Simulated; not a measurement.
Effect of the nuclear size on the radon ion Rn3+, [Hg] 6p3. All-electron calculation, Dirac Kohn-Sham, BLYP, spin-unpolarised, spherical densities, finite nucleus; open shells fill j = l - 1/2 first; Fermi nuclear charge, rms radius 5.6915 fm. Program: a radial shooting solver on a logarithmic mesh with Libxc functionals. The rms radius is varied about that value; shifts are against it.

rms radius (fm)	total energy shift (eV)	density at nucleus (e/bohr^3)	1s1/2 shift (meV)	2s1/2 shift (meV)	5p1/2 shift (meV)	6s1/2 shift (meV)	6p1/2 shift (meV)	6p3/2 shift (meV)	7s1/2 (empty) shift (meV)
4.9858	-47.0	4.011e+06	-18500	-2930	0.184	-6.41	0.451	0.853	-1.46
5.4468	-16.7	3.842e+06	-6570	-1040	0.064	-2.27	0.160	0.302	-0.518
5.6915	0	3.761e+06	0.000	0.000	0.000	0.000	0.000	0.000	0.000
5.9931	21.1	3.668e+06	8300	1310	-0.079	2.87	-0.202	-0.382	0.654
7.0745	101	3.384e+06	39800	6290	-0.358	13.8	-0.964	-1.83	3.14

Slopes of the eigenvalues against <r^2> in GHz/fm^2, as finite differences over the two radii next to the reference (eigenvalue slopes, not the field-shift constants of lines): 1s1/2 575000, 2s1/2 91000, 5p1/2 -5.52, 6s1/2 199, 6p1/2 -14.0, 6p3/2 -26.5, 7s1/2 (empty) 45.3.

Run times: 5 timed runs behind this needed 0.2 s of wall time each, on one thread (processor not recorded).
